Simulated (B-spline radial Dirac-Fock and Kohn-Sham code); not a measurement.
Radiative decay of the L3 hole in Md²⁺

System: Md²⁺ in the configuration [Rn] 5f13, inside a Watson sphere of charge -2 and radius 1.6 Å (a model of the Madelung potential; inside it an electron's potential energy is raised by 18.0 eV).

Model: independent-particle radiative and Coulomb Auger rates from relativistic LDA hole-state orbitals, with Dirac-Fock energies. Program: a radial B-spline solver.

```csv
line,multipole,energy (eV),rate (s⁻¹),share (%)
L3-M1,E1,13909.1,4.34e+14,5.17
L3-M2,E2,14346.6,5.81e+12,0.0692
L3-M3,E2,15793.0,5.39e+12,0.0642
L3-M4,E1,16464.0,6.29e+14,7.49
L3-M5,E1,16736.7,5.52e+15,65.7
L3-N1,E1,19325.6,1.13e+14,1.34
L3-N4,E1,20245.7,1.31e+14,1.56
L3-N5,E1,20315.9,1.21e+15,14.5
L3-N6,E2,–,2.39e+12,0.0284
L3-N7,E2,–,1.30e+13,0.155
L3-O1,E1,20880.3,3.12e+13,0.371
L3-O4,E1,21194.9,2.80e+13,0.334
L3-O5,E1,21210.1,2.60e+14,3.10
L3-P1,E1,21289.5,6.24e+12,0.0743
L3-O7,E2,21352.2,1.70e+12,0.0203
```

The listed lines hold 100.0 % of the radiative rate. A dash stands for an energy that rests on an unreliable hole state. The radiative width is 5.53 eV in the length form and 5.61 eV in the velocity form; the two differ because the transition energies are not eigenvalue differences of the potential that gave the orbitals.

Values without a named source are computed, but for edge energies of neutral atoms, which are taken from tables.
